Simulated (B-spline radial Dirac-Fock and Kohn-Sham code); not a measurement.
## No⁶⁸⁺: scattering cross sections and density moments

System: the No⁶⁸⁺ ion, configuration 1s2 2s2 2p6 3s2 3p6 3d10 4s2 4p4.

Model: Dirac-Fock orbitals of the configuration average with a finite nucleus. Program: an atomic code on a B-spline grid.

```
Sum of ⟨r⟩                          : 4.121 bohr
Sum of ⟨r²⟩                         : 0.7784 bohr²
Sum of ⟨1/r⟩                        : 793.73 per bohr
Langevin diamagnetic susceptibility : -0.616 × 10⁻⁶ cm³/mol
Lamb shielding (α²/3)Σ⟨1/r⟩         : 14090 ppm
```

Coherent scattering is the Thomson cross section weighted by f₀², without anomalous dispersion; incoherent scattering is Klein-Nishina weighted by S. The Lamb formula is the non-relativistic shielding expression. Electron correlation is left out. A dash stands where the photon energy is too low for the impulse approximation behind that column.

```
hν (keV)  coherent (b)  incoherent (b)  incoherent per electron (b)
       2         765.7               –                            –
       5         748.5               –                            –
  8.0478         718.0               –                            –
 17.4793         577.5               –                            –
      20         537.3               –                            –
      50         230.6           7.331                        0.216
     100         87.49           10.09                        0.297
     200         28.94           10.82                        0.318
```

Values without a named source are computed, but for edge energies of neutral atoms, which are taken from tables.
